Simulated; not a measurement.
A geometry optimisation was started from the structure below. Cl2H4O2Si2 (intended: SMILES O[Si@H](Cl)[Si@H](O)Cl), flat 2D drawing with 0.05 A of noise.

```xyz
10

O     -2.0524    -0.8515    -0.0190
Si    -0.6868     0.5705     0.0673
Cl    -2.2795     1.9579    -0.0358
Si     0.7506    -0.6427     0.0026
O      1.9834     0.9580    -0.0774
Cl     2.2280    -1.9727     0.0852
H     -3.0271    -0.6597    -0.0751
H      0.2789     1.6759     0.0350
H     -0.2233    -1.7818    -0.0085
H      3.0280     0.7462     0.0257
```
Charge 0, spin multiplicity 1.

The numbers are results of B3LYP (VWN5)/def2-TZVP, restricted as run, not measurements.

After 22 energy evaluations the energy has fallen by 232.8 kcal/mol and the intended bonds are there, as the stereoisomer O[Si@@H](Cl)[Si@@H](O)Cl. The end point (C2): minimum.

Final geometry:
Distances (Å): O1–Si2 1.643, O1–H7 0.962, Si2–Cl3 2.074, Si2–Si4 2.353, Si2–H8 1.481, Si4–O5 1.643, Si4–Cl6 2.074, Si4–H9 1.481, O5–H10 0.962; angles (°): Si2–O1–H7 119.8, O1–Si2–Cl3 111.2, O1–Si2–Si4 105.4, O1–Si2–H8 111.4, Cl3–Si2–Si4 110.4, Cl3–Si2–H8 105.3, Si4–Si2–H8 113.3, Si2–Si4–O5 105.4, Si2–Si4–Cl6 110.4, Si2–Si4–H9 113.3, O5–Si4–Cl6 111.2, O5–Si4–H9 111.4, Cl6–Si4–H9 105.3, Si4–O5–H10 119.8.

Another start of this set ends 1.72 kcal/mol lower at this level (same bonds; that end against this one: another conformation, Cl–Si–Si–Cl torsions 88° against 50°; C2). Bonds are judged by distance (1.2 times the sum of covalent radii, 1.32 for bridging hydrogen, 1.5 where pieces are held stiffly; atoms across a flat four-ring of two O, N, S or halogen bridges, and doubly bridged s-block atoms, are not joined).
